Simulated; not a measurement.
Input (RPA@PBE/def2-TZVPP):

Input:
```yaml
crystal:
  periodic: [false, false, false]
  atoms:
    - {symbol: Ta, position_ang: [-0.15800628, 0.32430224, 0.03407163]}
    - {symbol: O, position_ang: [0.21375173, 0.90171318, -1.53609472]}
    - {symbol: Cl, position_ang: [0.57790853, -1.81692759, 0.57656051]}
basis:
  gaussian:
    orbitals: def2-TZVPP
hamiltonian:
  xc: pbe
magnetization: {spin_polarized: true, initial_magnetization: 2}
correlation: {method: rpa, electrons: outside_noble_gas}
```

End of the output:

```
integrals: 0.12 GiB planned
819 factors; integrals over basis functions are off by at most 6.8e-4 eV
mean field: 0.42 GiB planned
mean field evaluation 1: about -16106.7006 eV, gradient 5.5e1 eV
mean field evaluation 2: about -16106.6935 eV, gradient 5.5e1 eV
mean field evaluation 4: about -16114.7352 eV, gradient 2.3e1 eV
mean field evaluation 8: about -16117.7594 eV, gradient 1.6e0 eV
mean field evaluation 16: about -16117.7661 eV, gradient 4.7e-3 eV
mean field evaluation 32: about -16117.5019 eV, gradient 7.3e-5 eV
mean field evaluation 64: about -16072.8346 eV, gradient 4.8e1 eV
mean field -16117.76609687 eV, -592.3169790458 hartree, gradient 9.0e-6 eV, S^2 2.009527; 5 other end points of the search recorded, 0 dependent functions left out
10 core orbitals not correlated
reference -16077.06455129 eV, -590.8212248341 hartree; 10, 8 occupied and 109, 111 virtual orbitals, 819 factors
Total energy: -16100.95820713 eV, -591.6993004906 hartree
```

This is an excited triplet: at this geometry the singlet lies 0.05 eV lower at RI-MP2/CBS(def2-TZVPPD,def2-QZVPPD)+[CCSD(T)-MP2]/def2-TZVPPD.
